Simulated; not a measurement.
The numbers below are computed, except where a source is named.
Exchange energies: the exact (Fock) value of the Kohn-Sham orbitals and density-functional approximations, in hartree. Species: Al2+ [Ne] 3s1; As3+ [Ar] 3d10 4s2; Ga3+ [Ar] 3d10; Zn2+ [Ar] 3d10. Code: a radial shooting solver on a logarithmic mesh with Libxc functionals. Model: non-relativistic Kohn-Sham, LDA (Slater exchange, Perdew-Wang correlation), spin-polarised, spherical densities, point nucleus. Every spin shell is full or empty, so the densities are truly spherical. Functionals are evaluated on that one density, not self-consistently.

| functional | Al2+ | As3+ | Ga3+ | Zn2+ |
|---|---|---|---|---|
| exact | -17.6117 | -80.4115 | -72.7046 | -69.0900 |
| LDA | -16.120 | -75.896 | -68.509 | -65.121 |
| PBEsol | -16.973 | -78.438 | -70.875 | -67.400 |
| revPBE | -17.612 | -80.373 | -72.672 | -69.133 |
| RPBE | -17.641 | -80.435 | -72.731 | -69.190 |
| PW91 | -17.597 | -80.555 | -72.822 | -69.276 |
| AM05 | -16.329 | -76.297 | -68.905 | -65.500 |
| G96 | -17.640 | -80.793 | -73.048 | -69.480 |
| TASK | -17.127 | -78.450 | -70.937 | -67.400 |

Time and hardware: 4 timed runs behind this took 0.08 to 0.12 s of wall time each, on one thread (processor not recorded).
